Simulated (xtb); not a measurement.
H2P, charge +1, singlet, geometry from GFN2-xTB (a state made from the parent by changing its charge); GFN2-xTB in xtb.

The xtb input:
```
$ xtb mol.xyz --gfn 2 --chrg 1 --etemp 5000 --json

# file mol.xyz
3

P      0.00298876    -0.00086836     0.11361593
H     -0.02221062     1.04462925    -0.84419066
H     -0.02262082    -1.03160389    -0.86004835
```

Question: Write the output that xtb gives for this input, abridged.

Answer: 
```
   ID    Z sym.   atoms
    1   15 P      1
    2    1 H      2, 3

           -------------------------------------------------
          |                Calculation Setup                |
           -------------------------------------------------

           -------------------------------------------------
          |                 G F N 2 - x T B                 |
           -------------------------------------------------

          ...................................................
          :                      SETUP                      :
          :.................................................:
          :  # basis functions                  12          :
          :  # atomic orbitals                  11          :
          :  # shells                            5          :
          :  # electrons                         6          :
          :  max. iterations                   250          :
          :  Hamiltonian                  GFN2-xTB          :
          :  restarted?                      false          :
          :  GBSA solvation                  false          :
          :  PC potential                    false          :
          :  electronic temp.         5000.0000000     K    :
          :  accuracy                    1.0000000          :
          :  -> integral cutoff          0.2500000E+02      :
          :  -> integral neglect         0.1000000E-07      :
          :  -> SCF convergence          0.1000000E-05 Eh   :
          :  -> wf. convergence          0.1000000E-03 e    :
          :  Broyden damping             0.4000000          :
          :  net charge                          1          :
          :  unpaired electrons                  0          :
          ...................................................

 iter      E             dE          RMSdq      gap      omega  full diag
   1     -2.9798555 -0.297986E+01  0.185E+01    2.61       0.0  T
   2     -3.0094551 -0.295996E-01  0.100E+01    2.21       1.0  T
   3     -3.0118864 -0.243133E-02  0.164E+00    1.82       1.0  T
   4     -3.0131667 -0.128026E-02  0.110E+00    2.01       1.0  T
   5     -3.0135074 -0.340755E-03  0.116E-01    1.94       1.0  T
   6     -3.0135127 -0.529603E-05  0.228E-02    1.96       2.5  T
   7     -3.0135130 -0.308960E-06  0.992E-03    1.96       5.8  T
   8     -3.0135131 -0.448257E-07  0.233E-03    1.96      24.7  T
   9     -3.0135131 -0.136015E-08  0.365E-04    1.96     158.1  T
[...]
         :: total energy              -2.998346070326 Eh    ::
[...]
         6                         -0.3437296              -9.3534
         7                         -0.2499506              -6.8015
         8                         -0.2406890              -6.5495
         9                         -0.2370484              -6.4504
        10                          0.1897762               5.1641
        11                          0.6339623              17.2510
      -------------------------------------------------------------
                  HL-Gap            0.0719200 Eh            1.9570 eV
             Fermi-level           -0.6549735 Eh          -17.8227 eV

     #   Z          covCN         q      C6AA      α(0)
     1  15 P        1.951     0.624   151.531    23.255
     2   1 H        0.976     0.188     1.158     1.681
     3   1 H        0.976     0.188     1.158     1.681

 Mol. C6AA /au·bohr⁶  :        208.444405
 Mol. C8AA /au·bohr⁸  :       9803.735830
 Mol. α(0) /au        :         26.617433

Wiberg/Mayer (AO) data.
largest (>0.10) Wiberg bond orders for each atom

 ---------------------------------------------------------------------------
     #   Z sym  total        # sym  WBO       # sym  WBO       # sym  WBO
 ---------------------------------------------------------------------------
     1  15 P    1.823 --     3 H    0.911     2 H    0.911
     2   1 H    0.917 --     1 P    0.911
     3   1 H    0.917 --     1 P    0.911
 ---------------------------------------------------------------------------

Topologies differ in total number of bonds
Writing topology from bond orders to xtbtopo.mol

molecular dipole:
                 x           y           z       tot (Debye)
 q only:       -0.012       0.004      -0.472
   full:       -0.020       0.006      -0.753       1.914
molecular quadrupole (traceless):
                xx          xy          yy          xz          yz          zz
 q only:       -1.225       0.000       0.945       0.040       0.005       0.280
  q+dip:       -1.924       0.000       1.336       0.066       0.006       0.588
   full:        0.150       0.000       0.529      -0.022       0.009      -0.679

           -------------------------------------------------
          | TOTAL ENERGY               -2.998346070326 Eh   |
          | GRADIENT NORM               0.006513399454 Eh/α |
          | HOMO-LUMO GAP               1.957041601703 eV   |
           -------------------------------------------------

normal termination of xtb
```
